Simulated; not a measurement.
Species: C2H4Cl2, charge 0, singlet. C2H4Cl2 (SMILES C(Cl)CCl).
B3LYP-D3(BJ)/def2-TZVP minimum from the program:
```xyz
8

C      0.6968    -0.0646    -0.2836
C     -0.6968     0.0646     0.2836
Cl    -1.8963    -0.0884    -1.0556
Cl     1.8963     0.0884     1.0556
H      0.9115     0.7227    -1.0003
H      0.8519    -1.0350    -0.7461
H     -0.8519     1.0350     0.7461
H     -0.9115    -0.7227     1.0003
```
Charge 0, spin multiplicity 1.

Quantity: enthalpy of formation at 298 K (by atomisation, with harmonic B3LYP-D3(BJ) thermal terms and the atoms' measured values of the G2/97 table; no spin-orbit terms), in kcal/mol. UHF or UKS for unpaired electrons; spin-orbit terms are left out. CBS(X,Y): correlation extrapolated as X^-3, Hartree-Fock from the larger set. A bracket is a step between two methods taken in the basis named. The functionals are non-relativistic, so their misses hold any scalar relativity. '+ core + X2C': CCSD(T) terms for core correlation (cc-pwCVTZ, 1s frozen past Ne) and scalar relativity (cc-pVTZ-DK). Where a partner has so few electrons that a lower coupled-cluster level is exact, that level stands in.

Measured: -31.1 kcal/mol, -130.1 kJ/mol (Active Thermochemical Tables 1.112 (ions: stationary electron), as tabulated in the package chemicals); atomic spin-orbit terms, which the calculations lack, would raise the computed values.

Task: What does PBE/def2-TZVPD give here, and how do the other levels compare?

Result: PBE gives -45.6 kcal/mol, 14.5 kcal/mol below it. Errors of the others: B3LYP/def2-TZVPD 8.1; wB97M-V/def2-TZVPD -3.5; CCSD(T)/CBS(cc-pV(T+d)Z,cc-pV(Q+d)Z) + core + X2C -3.3; CCSD(T)/CBS(cc-pV(T+d)Z,cc-pV(Q+d)Z) + [CCSDT(Q) - CCSD(T)]/cc-pV(D+d)Z + core + X2C -3.7 kcal/mol. Nearer than PBE: B3LYP/def2-TZVPD, wB97M-V/def2-TZVPD, CCSD(T)/CBS(cc-pV(T+d)Z,cc-pV(Q+d)Z) + core + X2C, CCSD(T)/CBS(cc-pV(T+d)Z,cc-pV(Q+d)Z) + [CCSDT(Q) - CCSD(T)]/cc-pV(D+d)Z + core + X2C. A good part of the coupled-cluster misses is the atomic spin-orbit terms left out here, chiefly those of the two Cl atoms; adding them would bring these levels nearer to the measured value. The calculations also hold only the anti conformer, while the gas at 298 K is a mixture of anti and gauche. The rest of the miss is not explained by these rows.
